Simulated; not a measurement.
Results of a calculation; reference values are marked as such.
The palladium ion Pd4+, configuration [Kr] 4d5.5 4f0.5 (fractional occupations, a model configuration).

Level of theory: Dirac Kohn-Sham, PBE, spin-unpolarised, spherical densities, finite nucleus; open shells fill j = l - 1/2 first; Fermi nuclear charge, rms radius 4.5318 fm (a radial shooting solver on a logarithmic mesh with Libxc functionals).

Energy parts (Ry):
| part | energy |
|---|---|
| total | -10083.96569 |
| kinetic | 10533.37106 |
| electron-nucleus | -24252.42898 |
| Hartree | 3919.16646 |
| exchange-correlation | -284.07422 |

Orbitals (lengths in bohr, moments of r in powers of bohr):
orbital  occ.  eigenvalue (Ry)      <r^4>      <r>  small-component weight
1s1/2       2        -1779.802  4.883e-06  0.03185                2.83e-02
2s1/2       2        -263.8437  0.0008735   0.1380                5.91e-03
2p1/2       2        -245.0729  0.0005711   0.1171                5.92e-03
2p3/2       4        -233.3580  0.0006543   0.1221                5.69e-03
3s1/2       2        -51.39843    0.04154   0.3789                1.65e-03
3p1/2       2        -43.99198    0.04145   0.3710                1.59e-03
3p3/2       4        -41.94776    0.04623   0.3818                1.53e-03
3d3/2       4        -28.84204    0.04278   0.3553                1.42e-03
3d5/2       6        -28.43410    0.04430   0.3587                1.40e-03
4s1/2       2        -10.75986      1.413   0.9297                4.23e-04
4p1/2       2         -8.42255      1.910   0.9900                3.73e-04
4p3/2       4         -8.07426      2.123    1.017                3.57e-04
4d3/2       4         -4.44392      5.249    1.228                2.46e-04
4d5/2     1.5         -4.39658      5.427    1.239                2.42e-04
4f5/2     0.5         -1.45264      140.6    2.741                4.84e-05
4f7/2       0         -1.45193      141.0    2.744                4.83e-05

The highest occupied level is 4f5/2 at -19.764 eV. The electron density at the nucleus is 1.328e+05 e/bohr^3. Summed over all electrons, <r^2> = 26.09 bohr^2, which gives a Langevin (diamagnetic) susceptibility term of -20.7 x 10^-6 cm^3/mol. The density falls to 0.001 e/bohr^3 at r = 3.38 bohr.

The calculation behind this took 0.15 s of wall time on one thread (processor not recorded).
